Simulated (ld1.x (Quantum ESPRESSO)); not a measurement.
**Reading a pseudo-wave (Np)**

Columns: radius, all-electron u(r) and pseudo u(r) of the 7s shell (level -5.11 eV) of neptunium in the configuration [Xe] 4f14 5d10 6s2 5f4 6p6 6d1 7s1 7p1; revPBE, scalar-relativistic, TM scheme, ld1.x (Quantum ESPRESSO) 7.5.

```csv
r (bohr),all-electron,pseudo
0.173,-0.0337,0.0348
0.345,-0.0076,0.0672
0.518,0.1822,0.0955
0.690,0.0615,0.1180
0.862,-0.1390,0.1346
1.035,-0.2617,0.1466
1.208,-0.2785,0.1564
1.380,-0.2167,0.1671
1.553,-0.1099,0.1829
1.725,0.0135,0.2073
1.898,0.1367,0.2439
2.070,0.2478,0.2942
2.242,0.3426,0.3560
2.415,0.4199,0.4216
2.588,0.4796,0.4796
2.760,0.5231,0.5231
2.932,0.5529,0.5529
3.105,0.5710,0.5710
3.278,0.5793,0.5793
3.450,0.5797,0.5797
3.623,0.5736,0.5736
3.795,0.5624,0.5624
3.968,0.5470,0.5470
4.140,0.5285,0.5285
4.312,0.5075,0.5075
4.485,0.4847,0.4847
```

Task: How many radial nodes do the two functions have?

Result: The all-electron 7s function has n − l − 1 = 6 (the table is too coarse to show those close to the nucleus); the pseudo-wave has 0, since the states of the same l below it are removed with the core.

Task: At about which radius was the pseudo-wave matched?

Result: 2.70 bohr, where the columns begin to agree (steps of 0.17 bohr).

Task: Where does each function peak?

Result: Outermost all-electron maximum near 3.45 bohr, pseudo maximum near 3.45 bohr (to the table’s step).

Task: Is the pseudo-wave norm-conserving?

Result: Yes: the TM scheme keeps the norm inside the radius equal to the all-electron one, which fixes the energy derivative of the logarithmic derivative at the level.

Time and hardware: the run behind this took 2.8 s of wall time on one thread (processor not recorded).
